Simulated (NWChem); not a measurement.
System: BH$_{4}$SCl; SMILES of its parts BCl.S

```xyz
7

B      0.9834     0.2334     0.0000
H      1.6046     0.0810    -1.0309
H      1.6046     0.0810     1.0309
Cl    -0.1847     1.6339     0.0000
S     -0.1152    -1.4851     0.0000
H     -1.0092    -1.2089     0.9786
H     -1.0092    -1.2089    -0.9786
```
Atoms are numbered in this order, from 1.

All runs use the structure optimised with PBE0/def2-SVP.

Q: Give the principal values of the shielding tensors (ppm) of B1, Cl4, S5 from PBE/pcSseg-1, GIAO (NWChem), with their diamagnetic and paramagnetic parts as GIAO splits them.

A: 
| atom | σ11 | σ22 | σ33 | isotropic | diamagnetic | paramagnetic |
|---|---|---|---|---|---|---|
| B1 | 84.5 | 109.0 | 121.1 | 104.9 | 193.1 | -88.2 |
| Cl4 | 751.1 | 865.5 | 1062.9 | 893.2 | 1148.3 | -255.1 |
| S5 | 372.7 | 535.4 | 616.9 | 508.3 | 1055.7 | -547.4 |
